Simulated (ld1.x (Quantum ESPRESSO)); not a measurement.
# Pseudopotential generation for Ra: TM semilocal, PBE, scalar-relativistic.

Input for ld1.x (Quantum ESPRESSO) 7.5:

```
&input
   title='Ra', zed=88., rel=1, dft='PBE', iswitch=3,
   config='[Rn] 5f-2 6d1 7s1 7p0',
   nld=4, rlderiv=4.55, eminld=-5.0, emaxld=5.0, deld=0.02
 /
 &inputp
   pseudotype=1, tm=.true., lloc=1,
   nlcc=.true.,
   file_pseudopw='Ra.pp', file_wfcaegen='ae.wfc', file_wfcncgen='nc.wfc'
 /
4
6S  1  0   2.00   0.00  3.00  3.00  0.0
6D  3  2   1.00   0.00  4.20  4.20  0.0
5F  4  3  -2.00   0.35  3.90  3.90  0.0
6P  2  1   6.00   0.00  3.00  3.00  0.0
 &test
   configts(1)='6s2 6p6 6d1 7s1 7p0'
 /
```

Command:

```bash
ld1.x < Ra.in > Ra.out
```

Resulting log (shortened: banner, matrices, multipoles, cross overlaps and the repeated all-electron block are left out):

```
[... start of the log left out ...]
     Computing logarithmic derivative in   4.55594
     Computing the partial wave expansion
     R is outside the sphere for l=    0 j= 0.00
       no projector for channel:   1
     R is outside the sphere for l=    2 j= 0.00
     R is outside the sphere for l=    3 j= 0.00

     ---------------------- Testing the pseudopotential ----------------------

     Ra
     scalar relativistic calculation

     atomic number is 88.00   valence charge is 10.00
     dft =PBE   lsd =0 sic =0 latt =0  beta=0.20 tr2=1.0E-14
     mesh =1287 r(mesh) =  99.25211 xmin = -7.00 dx = 0.01250

     n l     nl             e AE (Ry)        e PS (Ry)    De AE-PS (Ry)
     1 0     6S   1( 2.00)       -2.53534       -3.42393        0.88859  !
     2 1     6P   1( 6.00)       -1.18883       -1.99850        0.80967  !
     3 2     6D   1( 1.00)       -0.08275       -0.14680        0.06405  !
     2 0     7S   1( 1.00)       -0.22924       -0.00000       -0.22924  !
     3 1     7P   1( 0.00)       -0.07170       -0.07170        0.00000

     eps = 1.4E-05  iter =201

     Etot =  -49948.484125 Ry,  -24974.242063 Ha, -679583.746967 eV
     Etotps =   -65.216057 Ry,     -32.608029 Ha,    -887.309663 eV

     Ekin =      10.194419 Ry,       5.097210 Ha,     138.702140 eV
     Encl =     -81.759352 Ry,     -40.879676 Ha,   -1112.392655 eV
     Ehrt =      31.644673 Ry,      15.822336 Ha,     430.547709 eV
     Ecxc =     -24.628207 Ry,     -12.314104 Ha,    -335.083828 eV
     (Ecc =     -15.773704 Ry,      -7.886852 Ha,    -214.612176 eV)
     Epseu=      -0.667590 Ry,      -0.333795 Ha,      -9.083029 eV

     ---------------------- End of pseudopotential test ----------------------
```

The run took about 1.3 s on one core of a shared server CPU.
